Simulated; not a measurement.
Species: Np2+. Configuration: [Hg] 5f5 6p4 6f2 (not the ground configuration). Method: scalar-relativistic Kohn-Sham, PBE, spin-polarised, spherical densities, point nucleus; open shells are filled with parallel spins first (spin-orbit coupling, left out, can overturn this in heavy ions); computed with a radial shooting solver on a logarithmic mesh with Libxc functionals.

Normalised radial functions P(r) = r R(r), r in bohr:

```
   r/bohr * 6p up, o 5f up, + 6f up (the largest magnitude, 0.92, reaches the edge; | marks zero, & curves that meet)
 0.001698                             &
 0.001993                             &
 0.002358                             &
 0.002767                             &
 0.003273                             &
 0.003841                             &*
 0.004543                             &*
 0.005332                             &*
 0.006257                             &*
 0.007401                             &*
 0.008686                             & *
  0.01027                             & *
  0.01206                             &  *
  0.01426                             &  *
  0.01674                             &   *
  0.01964                             &   *
  0.02324                             &    *
  0.02727                             &    *
  0.03225                             &    *
  0.03785                             &   *
  0.04478                             +o *
  0.05255                             +&
  0.06166                            *+ o
  0.07294                          *  |+o
   0.0856                        *    |+ o
   0.1013                      *      |+   o
   0.1188                      *      | +    o
   0.1406                         *   | +      o
    0.165                             *  +       o
   0.1936                             |  +*        o
    0.229                             |  +    *    o
   0.2687                             |  +      * o
   0.3179                             | +    *  o
    0.373                             |&   o
   0.4413                      *     o+
   0.5178                *    o     + |
   0.6077              o*         +   |
   0.7189        o          *    +    |
   0.8436    o                  +   * |
   0.9979  o                    +     |        *
    1.171   o                    +    |                  *
    1.385     o                    +  |                         *
    1.626         o                  +|                          *
    1.908             o               | +                     *
    2.257                  o          |    +            *
    2.648                     o       |       +   *
    3.133                        o    |     *    +
    3.676                           o |  *         +
    4.349                            o|*             +
    5.103                             &              +
    5.989                             &           +
    7.085                             &        +
    8.314                             &     +
    9.835                             &  +
    11.54                             &+
    13.65                             &
    16.02                             &
```

6p up: eigenvalue -47.651 eV, 4 radial nodes at r = 0.0586, 0.167, 0.383, 0.869 bohr, <r> = 1.72 bohr, 90 % of the charge inside 2.44 bohr. 5f up: eigenvalue -27.982 eV, 1 radial node at r = 0.428 bohr, <r> = 1.33 bohr, 90 % of the charge inside 2.10 bohr. 6f up: eigenvalue -7.580 eV, 2 radial nodes at r = 0.423, 1.73 bohr, <r> = 5.05 bohr, 90 % of the charge inside 7.27 bohr.

Timing: the run behind this needed 0.43 s (wall time) on one thread (processor not recorded).
